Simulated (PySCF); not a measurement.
A single-point calculation

[Ac(NH3)]3+ (singlet). PySCF 2.14.0, RKS B3LYP, Ac Stuttgart RSC 1997 with ECP60, N def2-SVP, H def2-SVP; non-relativistic Hamiltonian with scalar-relativistic core potentials where named; density fitting; no spin-orbit coupling. Purpose: singlet excitations, Tamm-Dancoff B3LYP.

```python
mol = gto.M(atom='''
Ac     0.00000    -0.00000    -0.14841
N     -0.00000     0.00000     2.42246
H      0.93759     0.00004     2.88131
H     -0.46882     0.81196     2.88131
H     -0.46876    -0.81199     2.88131''',
    basis={'Ac': 'Stuttgart RSC 1997', 'N': 'def2-SVP', 'H': 'def2-SVP'},
    ecp={'Ac': 'Stuttgart RSC 1997'},
    charge=3, spin=0)
mf = dft.RKS(mol, xc='B3LYP')
mf.grids.atom_grid = (50, 194)  # f atoms: unpruned, at least (60, 302)
mf = mf.density_fit()  # fitting sets: Ac AutoAux, N def2-universal-JKFIT, H def2-universal-JKFIT
mf.conv_tol = 1e-08; mf.max_cycle = 55
mf.kernel(dm0)  # dm0: converged density of the relaxed state
td = mf.TDA(); td.nstates = 8; td.kernel()
```

Run from Python with OMP_NUM_THREADS=2; the lines above give its settings. Where DIIS fails, smearing, a level shift and second-order steps follow.
It took 49 s on 2 threads of Arm Neoverse V1 (shared host), from an already converged density.

(1) Where do the frontier levels lie, over both spins?

(2) What are the Mulliken charges and spins?

(3) Which singlet excitations follow (Tamm-Dancoff, 8 states)?

The geometry was relaxed with B3LYP (Ac Stuttgart RSC 1997 with ECP60, N def2-SVP, H def2-SVP).

Answers

(1) HOMO -25.64 eV, LUMO -18.37 eV. 

(2) 
```json
{"atom": "Ac1", "charge (e)": "2.524", "spin (e)": "0.000"}
{"atom": "N2", "charge (e)": "-0.340", "spin (e)": "0.000"}
{"atom": "H3", "charge (e)": "0.272", "spin (e)": "0.000"}
{"atom": "H4", "charge (e)": "0.272", "spin (e)": "0.000"}
{"atom": "H5", "charge (e)": "0.272", "spin (e)": "0.000"}
```

(3) 
```json
{"state": "1", "eV": "6.17", "oscillator strength": "0.0000"}
{"state": "2", "eV": "6.22", "oscillator strength": "0.0000"}
{"state": "3", "eV": "6.22", "oscillator strength": "0.0000"}
{"state": "4", "eV": "6.42", "oscillator strength": "0.0002"}
{"state": "5", "eV": "6.42", "oscillator strength": "0.0002"}
{"state": "6", "eV": "8.25", "oscillator strength": "0.1232"}
{"state": "7", "eV": "8.82", "oscillator strength": "0.0006"}
{"state": "8", "eV": "8.82", "oscillator strength": "0.0006"}
```
Functionals without range separation put charge-transfer states too low; the basis has no diffuse functions.
